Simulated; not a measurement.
The numbers below are computed, except where a source is named.
Task: No57+, 45 electrons, occupied as [Kr] 4d9. Level of theory: Dirac Kohn-Sham, PBE, spin-unpolarised, spherical densities, finite nucleus; open shells fill j = l - 1/2 first; Fermi nuclear charge, rms radius 5.9 fm (estimated from 0.836 A^(1/3) + 0.57 fm) (a radial shooting solver on a logarithmic mesh with Libxc functionals). Some entries of the table are withheld. Estimate them.

| orbital | occ. | eigenvalue (Ry) | <r^2> (bohr^2) | <r> (bohr) |
|---|---|---|---|---|
| 1s1/2 | 2 | -11210.93 | 0.0001930 | 0.01162 |
| 2s1/2 | 2 | -2361.962 | 0.002788 | (1) |
| 2p1/2 | 2 | -2296.896 | 0.001865 | 0.03804 |
| 2p3/2 | 4 | -1820.079 | 0.003018 | 0.04973 |
| 3s1/2 | 2 | -777.2231 | 0.01788 | 0.1244 |
| 3p1/2 | 2 | -747.2377 | (2) | (3) |
| 3p3/2 | 4 | -632.2813 | (4) | (5) |
| 3d3/2 | 4 | (6) | 0.01590 | 0.1166 |
| 3d5/2 | 6 | (7) | 0.01736 | 0.1223 |
| 4s1/2 | 2 | -348.7089 | 0.07314 | 0.2544 |
| 4p1/2 | 2 | -334.9543 | 0.07084 | 0.2493 |
| 4p3/2 | 4 | -297.7757 | 0.08907 | 0.2801 |
| 4d3/2 | 4 | -276.8716 | 0.08222 | 0.2676 |
| 4d5/2 | 5 | -269.7921 | 0.08705 | 0.2757 |

Result: 
(1) 2s1/2 <r> (bohr): 0.04784
(2) 3p1/2 <r^2> (bohr^2): 0.01583
(3) 3p1/2 <r> (bohr): 0.1160
(4) 3p3/2 <r^2> (bohr^2): 0.02152
(5) 3p3/2 <r> (bohr): 0.1360
(6) 3d3/2 eigenvalue (Ry): -586.1349
(7) 3d5/2 eigenvalue (Ry): -564.3050

Cost: the calculation behind this took 0.11 s of wall time on one thread (processor not recorded).
